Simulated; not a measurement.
# What each rung costs, and what it gives

Saddle point of C₂H₈MgO, singlet (C₂H₆Mg ([CH3][Mg][CH3]) + H₂O → CH₄MgO ([CH3][Mg][OH]) + CH₄; bonds formed: C2–H4; dative contacts that become bonds: Mg1–O5; bonds broken: Mg1–C2, H4–O5), PBE0-D4/def2-TZVP structure:

Mg1  (-0.238, -0.132, -0.336)
C2  (0.740, 0.899, 1.389)
C3  (-0.564, -2.063, -1.039)
H4  (0.057, 1.660, 0.225)
O5  (-0.574, 1.765, -0.718)
H6  (1.732, 0.437, 1.302)
H7  (0.924, 1.895, 1.809)
H8  (0.202, 0.358, 2.179)
H9  (-0.755, -2.082, -2.117)
H10  (-1.429, -2.530, -0.556)
H11  (0.293, -2.718, -0.852)
H12  (-0.388, 2.512, -1.287)
(Å)

Barriers are electronic and count from the start structure reached by relaxing down the imaginary mode.

Basis: as named in each row; cores frozen in the correlated methods. The outer core shell of Li, Na, Mg and K is correlated. The def2 sets are not built for correlating such inner shells, so the correlated values are less sure here. B3LYP uses VWN-RPA correlation. Extrapolation: Hartree–Fock as exp(−7.88 √X), correlation as X^−2.97.

Times are rough, for one single point on 4 threads of a shared host (Intel Xeon Platinum 8375C).

The estimate by CCSD(T) at an estimated basis limit (MP2 extrapolated from triple and quadruple zeta, plus CCSD(T) − MP2 in triple zeta) is 36.5 kJ/mol.

```csv
method,basis,time (s),barrier (kJ/mol),method less estimate
HF,STO-3G,under 1,128.5,92.0
PBE-D4,STO-3G,under 1,18.2,-18.3
SPW92,def2-SVP,under 1,-1.7,-38.2
B3LYP-D4,6-31G,under 1,27.2,-9.3
PBE-D4,def2-SVP,under 1,17.5,-19.0
PBE0-D4,def2-SVP,under 1,29.7,-6.8
SPW92,def2-TZVPP,under 1,-1.5,-38.0
PBE-D4,def2-TZVPP,1,17.8,-18.7
BLYP-D4,def2-TZVPP,2,26.1,-10.4
BHLYP-D4,def2-TZVPP,2,45.9,9.5
B3LYP-D4,def2-TZVPP,2,33.3,-3.2
PBE0-D4,def2-TZVPP,2,28.1,-8.4
CAM-B3LYP-D4,def2-TZVPP,2,34.0,-2.5
r2SCAN-D4,def2-TZVPP,2,22.1,-14.4
r2SCAN0-D4,def2-TZVPP,2,30.3,-6.2
wB97M-V,def2-SVP,3,38.8,2.3
B2PLYP,def2-TZVPP,3,35.7,-0.8
PBE-QIDH,def2-TZVPP,3,34.6,-1.9
CCSD(T),def2-SVP,4,50.0,13.5
RPA on PBE,def2-TZVPP,4,40.4,3.9
wB97X-V,def2-TZVPP,4,36.7,0.2
wB97M-V,def2-TZVPP,4,37.7,1.2
B97M-V,def2-TZVPP,5,40.0,3.5
MP2,def2-QZVPP,15,31.4,-5.1
CCSD(T),def2-TZVPP,71,40.3,3.8
```

All methods are single points on the PBE0-D4 structures; a negative value means that the method puts the saddle structure below the start.

No T1 diagnostic of these runs exceeds 0.011.

Labels in which every atom is bracketed show which atoms are joined, not bond orders.
